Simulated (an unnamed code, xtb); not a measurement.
One start, two levels: HfH(OH)3, start shape: square planar, trans H/O, O/O.

```xyz
8

Hf     0.4000     0.0056    -0.0252
O      0.2768     1.7235    -1.6020
H      0.5268     2.6009    -1.2727
O     -1.8174     0.4079     0.5864
H     -2.4784    -0.0973     0.0876
O      0.5233    -1.7123     1.5516
H      0.2732    -2.5898     1.2224
H      2.2954    -0.3383    -0.5480
```
Charge 0, spin multiplicity 1.

With GFN2-xTB (xtb) the first stationary point (minimum) lies 72.4 kcal/mol below the start; the intended bonds are there, in a shape that is four-coordinate with largest angles of 117° and 117°; point group C3.

What does PBE0/def2-TZVP with def2 ECPs, restricted (unnamed code) give from the same start?

The same connectivity: the first stationary point (minimum) lies 144.4 kcal/mol below the start; the intended bonds are there, in a shape that is tetrahedral; point group C3.
Bond lengths (Å): Hf1–O2 1.921, Hf1–O4 1.921, Hf1–O6 1.921, Hf1–H8 1.862, O2–H3 0.951, O4–H5 0.951, O6–H7 0.951; angles (°): O2–Hf1–O4 113.3, O2–Hf1–O6 113.3, O2–Hf1–H8 105.3, O4–Hf1–O6 113.4, O4–Hf1–H8 105.3, O6–Hf1–H8 105.2, Hf1–O2–H3 162.2, Hf1–O4–H5 162.2, Hf1–O6–H7 162.2. Spin–orbit coupling is left out, which matters for heavy atoms. Bonds are judged by distance (1.2 times the sum of covalent radii, 1.32 for bridging hydrogen, 1.5 where pieces are held stiffly; atoms across a flat four-ring of two O, N, S or halogen bridges, and doubly bridged s-block atoms, are not joined).
